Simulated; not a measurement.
The numbers below are computed, except where a source is named.
Species: Dy4+. Configuration: [Xe] 4f8 (the NIST ground configuration). Level of theory: scalar-relativistic Kohn-Sham, LDA (Slater exchange, Perdew-Wang correlation), spin-polarised, spherical densities, finite nucleus; open shells are filled with parallel spins first (spin-orbit coupling, left out, can overturn this in heavy ions); Fermi nuclear charge, rms radius 5.2218 fm (a radial shooting solver on a logarithmic mesh with Libxc functionals).

Local quantities along the radius. ELF = 1/(1 + alpha^2) is the electron localisation function; alpha = (tau - tau_W)/tau_unif compares the Pauli kinetic energy density with that of the uniform gas (summed over spins); -r V(r) is the screened charge that the Kohn-Sham potential of spin up presents (atomic units); r v_xc is r times the local exchange-correlation potential of spin up (hartree bohr); 4 pi r^2 rho is in e/bohr. tau is taken from the large components.

r (bohr)	ELF	alpha	-r V(r)	r v_xc	4 pi r^2 rho
0.001792	0.999	0.02655	65.32	-0.1172	11.71
0.00239	0.999	0.02952	65.09	-0.1487	17.91
0.003187	0.999	0.03443	64.78	-0.1869	26.70
0.004251	0.998	0.04263	64.37	-0.2323	38.41
0.005624	0.997	0.05636	63.85	-0.2828	52.31
0.007502	0.993	0.08239	63.16	-0.3394	67.70
0.01001	0.982	0.1352	62.26	-0.3968	81.02
0.01334	0.940	0.2531	61.12	-0.4495	88.09
0.0178	0.781	0.5296	59.68	-0.4922	86.50
0.02355	0.475	1.051	57.95	-0.5275	80.18
0.03141	0.328	1.432	55.76	-0.5799	79.57
0.04189	0.484	1.032	53.12	-0.6754	93.95
0.05588	0.712	0.6366	49.96	-0.7938	114.0
0.07393	0.710	0.6398	46.39	-0.8759	115.1
0.09861	0.435	1.139	42.23	-0.9090	95.62
0.1315	0.382	1.271	37.62	-0.9874	91.00
0.1754	0.680	0.6860	32.71	-1.143	104.7
0.234	0.687	0.6750	27.70	-1.191	86.07
0.3096	0.268	1.651	22.91	-1.124	50.51
0.4129	0.475	1.052	18.16	-1.256	49.86
0.5507	0.726	0.6142	13.79	-1.412	51.98
0.7345	0.513	0.9741	10.30	-1.340	31.01
0.9718	0.337	1.404	7.880	-1.216	16.45
1.296	0.591	0.8321	6.239	-1.152	10.64
1.729	0.655	0.7265	5.273	-0.9893	4.923
2.306	0.327	1.436	4.731	-0.6923	1.113
3.075	0.027	6.006	4.376	-0.3736	0.09950
4.069	0.000	54.72	4.147	-0.1473	0.003069

On this mesh the ELF has minima near r = 0.031, 0.11, 0.36, 0.97 bohr, which separate the shells, and maxima near 0.065 (0.74), 0.20 (0.74), 0.55 (0.73), 1.5 (0.67).

Self-consistent cycle (total energy in hartree, residual of the potential): 1: -12125.96492, 2e+01; 2: -12141.22927, 8e+00; 3: -12145.12788, 8e-01; 4: -12145.09072, 1e+00; 5: -12145.26275, 4e-02; 6: -12145.26593, 2e-03; 7: -12145.26590, 4e-03; 8: -12145.26592, 1e-03; 9: -12145.26592, 5e-04; 10: -12145.26592, 2e-04; 11: -12145.26592, 2e-06; 12: -12145.26592, 2e-05; 13: -12145.26592, 2e-08; 14: -12145.26592, 8e-09.

Time and hardware: the calculation behind this took 0.24 s on one thread (processor not recorded).
